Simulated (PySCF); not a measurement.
**`C=CC(=O)/C=C\F`: 4 charge schemes on one density**

Compound: C5H5FO.
Structure used (GFN2-xTB), in Å, numbered top down from 1:
```xyz
12
C5H5FO angstrom
C      2.1533    0.7685    0.5193
C      0.8728    0.5848    0.2159
C      0.2397   -0.7328    0.4263
O      0.8533   -1.6820    0.8747
C     -1.1925   -0.9102    0.0814
C     -2.0815   -0.0611   -0.4178
F     -1.8457    1.2143   -0.7305
H      2.7369   -0.0447    0.9209
H      2.6487    1.7140    0.3801
H      0.2751    1.3853   -0.1855
H     -1.5478   -1.9124    0.2794
H     -3.1109   -0.3244   -0.6254
```

Density: PBE0/pcSseg-1 (PySCF); schemes: Mulliken, IAO, Hirshfeld and ESP-fitted. Isolated species at its GFN2-xTB geometry (one conformer only). GFN2-xTB frequencies show an imaginary mode (48i cm⁻¹), so this geometry is no minimum at that level.

Tabulate the Mulliken, IAO, Hirshfeld and ESP-fitted charges.

In e:

```json
{"atom": "C1", "environment": "terminal =CH2 carbon", "Mulliken": "-0.067", "IAO": "-0.239", "Hirshfeld": "-0.054", "ESP-fitted": "-0.310"}
{"atom": "C2", "environment": "alkene CH carbon", "Mulliken": "-0.293", "IAO": "-0.211", "Hirshfeld": "-0.069", "ESP-fitted": "-0.355"}
{"atom": "C3", "environment": "ketone carbonyl carbon", "Mulliken": "+0.289", "IAO": "+0.359", "Hirshfeld": "+0.143", "ESP-fitted": "+0.842"}
{"atom": "O4", "environment": "ketone oxygen", "Mulliken": "-0.370", "IAO": "-0.424", "Hirshfeld": "-0.233", "ESP-fitted": "-0.530"}
{"atom": "C5", "environment": "alkene CH carbon", "Mulliken": "-0.270", "IAO": "-0.257", "Hirshfeld": "-0.081", "ESP-fitted": "-0.623"}
{"atom": "C6", "environment": "vinylic C–F carbon", "Mulliken": "+0.320", "IAO": "+0.175", "Hirshfeld": "+0.074", "ESP-fitted": "+0.215"}
{"atom": "F7", "environment": "vinyl fluorine", "Mulliken": "-0.258", "IAO": "-0.251", "Hirshfeld": "-0.052", "ESP-fitted": "-0.168"}
{"atom": "H8", "environment": "vinylic hydrogen", "Mulliken": "+0.138", "IAO": "+0.172", "Hirshfeld": "+0.052", "ESP-fitted": "+0.182"}
{"atom": "H9", "environment": "vinylic hydrogen", "Mulliken": "+0.126", "IAO": "+0.162", "Hirshfeld": "+0.059", "ESP-fitted": "+0.185"}
{"atom": "H10", "environment": "vinylic hydrogen", "Mulliken": "+0.126", "IAO": "+0.161", "Hirshfeld": "+0.032", "ESP-fitted": "+0.204"}
{"atom": "H11", "environment": "vinylic hydrogen", "Mulliken": "+0.134", "IAO": "+0.187", "Hirshfeld": "+0.059", "ESP-fitted": "+0.224"}
{"atom": "H12", "environment": "vinylic hydrogen", "Mulliken": "+0.125", "IAO": "+0.167", "Hirshfeld": "+0.070", "ESP-fitted": "+0.135"}
```

Mean size of the charges over all atoms: ESP-fitted 0.331 e, IAO 0.230 e, Mulliken 0.210 e, Hirshfeld 0.082 e. Each set sums to the total charge, 0, to within 0.001 e. The Mulliken scheme gives each basis function's population to the atom it is centred on and halves the overlap population of two atoms between them. The Hirshfeld scheme divides the density at each point in proportion to the densities of the neutral, spherically averaged free atoms.

Lowest charge. The schemes don't all agree: Mulliken O4 (-0.370); IAO O4 (-0.424); Hirshfeld O4 (-0.233); ESP-fitted C5 (-0.623).

Highest charge. The schemes don't all agree: Mulliken C6 (+0.320); IAO C3 (+0.359); Hirshfeld C3 (+0.143); ESP-fitted C3 (+0.842).

How many electrons does the IAO scheme count on O4?

Z − q = 8 − (-0.424) = 8.424.

Sum the charges by element, for elements with more than one atom.

```tsv
element	atoms	Mulliken	IAO	Hirshfeld	ESP-fitted
C	5	-0.020	-0.174	+0.013	-0.232
H	5	+0.648	+0.849	+0.273	+0.930
```

Time and hardware: the PBE0/pcSseg-1 NMR shielding run behind this (12 atoms in its input) took 13 s of wall time on one thread of Arm Neoverse V2, with a peak memory of 0.69 GiB. The host was shared with other jobs, which can slow a run.
